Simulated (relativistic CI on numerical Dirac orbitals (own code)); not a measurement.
# What each ingredient does to the levels of Rf⁸⁰⁺

Base calculation: Dirac-Coulomb-Breit CI, KLI orbitals optimised for each configuration, a model potential for QED, unscaled Slater integrals.

CI space (outside the closed core [Ne]): 3s²3p⁶3d⁶, 3s²3p⁵3d⁷, 3s²3p⁴3d⁸, 3s3p⁶3d⁷, 3p⁶3d⁸, 3s3p⁵3d⁸, 3s²3p⁶3d⁵4s, 3s²3p⁶3d⁵4p, 3s²3p⁴3d⁷4s, 3s²3p⁶3d⁵4d, 3s²3p⁵3d⁶4s, 3s²3p⁶3d⁵4f, 3s²3p⁴3d⁷4p, 3s²3p⁴3d⁷4d, 3s²3p⁶3d⁴4s², 3s²3p⁵3d⁶4p, 3s3p⁵3d⁷4s, 3s²3p⁶3d⁴4s4p, 3s²3p⁶3d⁵5s, 3s²3p⁵3d⁵4s², 3s3p⁶3d⁶4s, 3s²3p⁶3d⁵5p, 3p⁶3d⁷4s, 3s²3p⁶3d⁵5f, 3s3p⁶3d⁶4p, 3p⁶3d⁷4p, 3s3p⁶3d⁵4s², 3s²3p⁶3d⁵6s, 3p⁶3d⁶4s². Levels of other configurations are missing.

Variants: (1) configuration mixing switched off; (2) Breit term removed. Shifts of the energy above 3s²3p⁶3d⁶ ³F4, in eV, for the lowest level and the first level of each name with at least 55 % of one term (blank where a level changes its place among those of its configuration and J or its character, or is not in the variant):

```
         Level     Base   Δ(1)    Δ(2)
 3s²3p⁶3d⁶ ³F4     0.00   0.00    0.00
 3s²3p⁶3d⁶ ³P0    47.44  +2.11   -5.29
 3s²3p⁶3d⁶ ³H6   348.11  -1.49  +12.11
 3s²3p⁶3d⁶ ³G5   349.56  -1.14   +9.36
 3s²3p⁶3d⁶ ³F3   391.20  +0.42   +4.41
 3s²3p⁶3d⁶ ³P1   391.76  +0.66   +1.56
 3s²3p⁶3d⁶ ⁵D2   686.56  -0.76   +8.63
 3s²3p⁶3d⁶ ⁵D0   690.46  -0.54   +7.30
 3s²3p⁶3d⁶ ³H5   698.32  -1.47  +15.20
 3s²3p⁶3d⁶ ¹I6   701.15  -1.78  +18.61
 3s²3p⁶3d⁶ ¹S0   802.81  +2.05   +5.79
3s²3p⁵3d⁷ ³P°0   871.15  -0.79   +6.42
3s²3p⁵3d⁷ ³F°4   896.13  -1.40   +7.23
3s²3p⁵3d⁷ ⁵G°5  1201.60  -1.71  +16.00
```

At this charge energies of transitions that change n are usually good to better than 1 %, and those within a shell (Δn = 0) to a few per cent.

Ionisation energy from the two ground configurations alone: base 10981.9 eV; Breit term removed 10989.5 eV. The NIST ASD value (theoretical) is 10980 eV.

LS names give the leading component of a level, which can be under half, so a name can repeat, a term be missing and a line seem to break the LS rules.

Time and hardware: 3 timed runs behind this took 14 to 18 s of wall time each, on one thread (processor not recorded).
